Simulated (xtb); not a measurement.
xtb input (GFN1-xTB):

```bash
xtb mol.xyz --gfn 1 --sp --chrg 0 --uhf 0
```
mol.xyz:
```
5

Li    -1.10544332    -0.64455546    -0.93118323
C      0.27006175     0.15746604     0.22748971
H      0.85191820    -0.59472364     0.77579538
H     -0.15466566     0.82698661     0.98665647
H      0.99870689     0.75660719    -0.33384040
```

End of the output:

```
         :::::::::::::::::::::::::::::::::::::::::::::::::::::
         ::                     SUMMARY                     ::
         :::::::::::::::::::::::::::::::::::::::::::::::::::::
         :: total energy              -4.028532865452 Eh    ::
         :: gradient norm              0.018741364104 Eh/a0 ::
         :: HOMO-LUMO gap              3.051421011419 eV    ::
         ::.................................................::
         :: SCC energy                -4.078895846110 Eh    ::
         :: -> electrostatic           0.011350517986 Eh    ::
         :: repulsion energy           0.051006587000 Eh    ::
         :: dispersion energy         -0.000643606342 Eh    ::
         :: halogen bond corr.         0.000000000000 Eh    ::
         :: add. restraining           0.000000000000 Eh    ::
         :: total charge              -0.000000000000 e     ::
         :::::::::::::::::::::::::::::::::::::::::::::::::::::

           -------------------------------------------------
          |                Property Printout                |
           -------------------------------------------------

    * Orbital Energies and Occupations

         #    Occupation            Energy/Eh            Energy/eV
      -------------------------------------------------------------
         1        2.0000           -0.5665485             -15.4166
         2        2.0000           -0.4605393             -12.5319
         3        2.0000           -0.4605393             -12.5319
         4        2.0000           -0.3574387              -9.7264 (HOMO)
         5                         -0.2453010              -6.6750 (LUMO)
         6                         -0.1648503              -4.4858
         7                         -0.1648503              -4.4858
         8                         -0.0977977              -2.6612
         9                          0.0142509               0.3878
        10                          0.0142509               0.3878
        11                          0.2318078               6.3078
        12                          0.2896499               7.8818
        13                          0.2896499               7.8818
        14                          0.5662847              15.4094
      -------------------------------------------------------------
                  HL-Gap            0.1121377 Eh            3.0514 eV
             Fermi-level           -0.3013699 Eh           -8.2007 eV

  Mulliken/CM5 charges         n(s)   n(p)   n(d)
     1Li    0.29827  0.35124   0.411  0.291  0.000
     2C    -0.41092 -0.60600   1.006  3.405  0.000
     3H     0.03755  0.08492   0.962  0.000  0.000
Note: The following floating-point exceptions are signalling: IEEE_DENORMAL
normal termination of xtb
     4H     0.03755  0.08492   0.962  0.000  0.000
     5H     0.03755  0.08492   0.962  0.000  0.000

Wiberg/Mayer (AO) data.
largest (>0.10) Wiberg bond orders for each atom

 ---------------------------------------------------------------------------
     #   Z sym  total        # sym  WBO       # sym  WBO       # sym  WBO
 ---------------------------------------------------------------------------
     1   3 Li   1.157 --     2 C    0.934
     2   6 C    3.727 --     1 Li   0.934     4 H    0.931     5 H    0.931
                             3 H    0.931
     3   1 H    1.006 --     2 C    0.931
     4   1 H    1.006 --     2 C    0.931
     5   1 H    1.006 --     2 C    0.931
 ---------------------------------------------------------------------------

Topologies differ in total number of bonds
Writing topology from bond orders to xtbtopo.mol

 dipole moment from electron density (au)
     X       Y       Z
  -1.1528  -0.6721  -0.9710  total (Debye):    4.195

           -------------------------------------------------
          | TOTAL ENERGY               -4.028532865452 Eh   |
          | GRADIENT NORM               0.018741364104 Eh/α |
          | HOMO-LUMO GAP               3.051421011419 eV   |
           -------------------------------------------------

------------------------------------------------------------------------
------------------------------------------------------------------------
 total:
 SCF:
```
